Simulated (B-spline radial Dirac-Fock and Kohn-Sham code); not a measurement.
**Photoemission from Rn at 7090 eV, detector at θ = 54.7°, φ = 180°**

System: atomic radon in the configuration 1s2 2s2 2p6 3s2 3p6 3d10 4s2 4p6 4d10 4f14 5s2 5p6 5d10 6s2 6p6. The computed values come from a B-spline atomic structure program: Dirac-Hartree-Slater photoionisation with a Latter tail; cross sections with all multipoles, angular parameters from the dipole term and its interference with E2. Thresholds are tabulated edges, those marked * orbital energies of the model. For linearly polarised light dσ/dΩ = σ/(4π) [1 + β P₂(cos θ) + (δ + γ cos²θ) sin θ cos φ], with θ from the polarisation vector and φ the angle between the beam and the projection of the electron momentum on the plane normal to the polarisation. The dipole factor is 1 + βP₂ and the non-dipole term is the rest of the bracket. Open shells are filled statistically over j.

Input of the calculation (task.json; shells as n, l, electrons):

```json
{"items": [{
  "Z": 86,
  "q": 0,
  "cfg": [[1, 0, 2], [2, 0, 2], [2, 1, 6], [3, 0, 2], [3, 1, 6], [3, 2, 10], [4, 0, 2], [4, 1, 6], [4, 2, 10], [4, 3, 14], [5, 0, 2], [5, 1, 6], [5, 2, 10], [6, 0, 2], [6, 1, 6]],
  "A": 222,
  "rrms": 5.6915,
  "do": "xps",
  "hv": [80, 90.0, 100, 150, 235.0, 247.0, 300, 330.0, 350.0, 358.0, 468.0, 544.0, 673.0, 821.0, 2000, 3250.0, 3580.0, 3760.0, 4000, 6000, 6390.0, 6860.0, 7090.0, 8230.0, 8340.0, 9251.7, 9970.0, 12500.0, 13100.0],
  "edges": {"K": 98404.0, "L1": 18049.0, "L2": 17337.0, "L3": 14619.0, "M1": 4482.0, "M2": 4159.0, "M3": 3538.0, "M4": 3022.0, "M5": 2892.0, "N1": 1097.0, "N2": 929.0, "N3": 768.0, "N4": 567.0, "N5": 541.0, "N6": 238.0, "N7": 238.0, "O1": 214.0, "O2": 164.0, "O3": 127.0}
}]}
```

Run with: `python xray2_run.py task.json out`

```
subshell  threshold (eV)  σ (kb)     β      γ       δ  dipole factor  non-dipole term  dσ/dΩ (kb/sr)
      3s          4482.0    8.51  1.86   0.55  -0.003          1.002           -0.147          0.579
   3p1/2          4159.0    12.5  1.55   0.03   0.002          1.001           -0.010          0.983
   3p3/2          3538.0    25.0  1.63  -0.07   0.017          1.001           +0.004           2.00
   3d3/2          3022.0    22.2  1.29   0.49   0.111          1.001           -0.224           1.37
   3d5/2          2892.0    29.3  1.24   0.60   0.109          1.001           -0.252           1.74
      4s          1097.0    2.62  1.88   0.01  -0.004          1.002           +0.002          0.209
   4p1/2           929.0    3.29  1.67   0.06  -0.007          1.001           -0.011          0.260
   4p3/2           768.0    6.13  1.75   0.09   0.016          1.002           -0.039          0.469
   4d3/2           567.0    4.36  1.38   0.80   0.092          1.001           -0.294          0.246
   4d5/2           541.0    5.72  1.26   0.86   0.098          1.001           -0.314          0.313
   4f5/2           238.0   0.872  0.88   1.30   0.295          1.001           -0.596         0.0281
   4f7/2           238.0    1.07  0.85   1.30   0.304          1.001           -0.604         0.0337
      5s           214.0   0.638  1.89  -0.06  -0.004          1.002           +0.019         0.0518
   5p1/2           164.0   0.724  1.69   0.10  -0.008          1.001           -0.021         0.0564
   5p3/2           127.0    1.29  1.77   0.14   0.016          1.002           -0.051         0.0977
   5d3/2          55.86*   0.679  1.39   0.85   0.088          1.001           -0.304         0.0377
   5d5/2          51.13*   0.877  1.26   0.90   0.096          1.001           -0.323         0.0473
      6s          25.25*   0.106  1.89  -0.07  -0.004          1.002           +0.022        0.00864
   6p1/2          13.27*  0.0912  1.69   0.11  -0.008          1.001           -0.023        0.00710
   6p3/2           9.27*   0.140  1.77   0.15   0.016          1.002           -0.054         0.0105
```
